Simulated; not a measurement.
`OB(O)BS` + `COC=O` → `O=CB(O)O` + `COBS`  (formal exchange of groups at a B–B bond)

Calculated with an electronic-structure code (gas phase, PBE0-D4/def2-TZVP geometries, no zero-point term in ΔE). CBS: MP2 limit from def2 TZ/QZ plus the TZ coupled-cluster correction, frozen cores. Functionals use def2-TZVPP. HSE06 is defined as in plane-wave codes. One conformer a species, not always the lowest.

```tsv
level	ΔE (kJ/mol)
ωB97X-V	-89.5
PBE	-79.5
HSE06	-85.4
CCSD/def2-SVP	-103.2
```

Question: What does CCSD(T)/CBS give? (Estimate.)

Answer: The calculation gave: -96.7 kJ/mol. The listed levels differ from it by 7.2, 17.2, 11.3, -6.5 kJ/mol.

Question: What do rigid-rotor, harmonic-oscillator terms from PBE0-D4/def2-TZVP frequencies (298.15 K, 1 bar) make of the CCSD(T)/CBS value? (An estimate is asked.)

Answer: the program gave: ΔZPE = -2.1 kJ/mol, ΔH = -98.3 kJ/mol, ΔS = -3 J/(mol·K), ΔG = -97.5 kJ/mol. Modes under 50 cm⁻¹ make the entropy rough.

Largest T1 diagnostic among the species: 0.015.

From PBE to PBE0 (25 % exact exchange), in def2-TZVPP and without D4, ΔE moves by −5.8 kJ/mol. In def2-TZVPP, CCSD(T) changes the Hartree–Fock value by +12.2 kJ/mol (the triples alone add +4.0 kJ/mol) and MP2 changes it by +10.8 kJ/mol. Leaving LDA and LC-ωPBE aside and taking each functional with its dispersion term where it has one, the values, not all of them listed here, spread over 21.1 kJ/mol, from BHLYP-D4 to PBE-D4. LDA lies +4.8 kJ/mol from PBE without D4.

CCSD(T)/CBS has its own doubt, a few kJ/mol and more with outer-core shells, so smaller differences from it don't rank the levels.

Wall-clock times of runs on species here (8 to 9 atoms): PBE-D4/def2-TZVPP single point (4 runs), 1.5 to 3 s each; PBE0-D4/def2-TZVPP single point (4 runs), 1.7 to 3.5 s each; wB97X-V/def2-TZVPP single point (4 runs), 3.9 to 9 s each; PBE0-D4/def2-TZVP vibrational analysis (4 runs), 63 s to 2.3 min each. They ran on 2 threads of Arm Neoverse V2 or Intel Xeon 6975P-C (where recorded). Some hosts were shared, and the program was a development build.
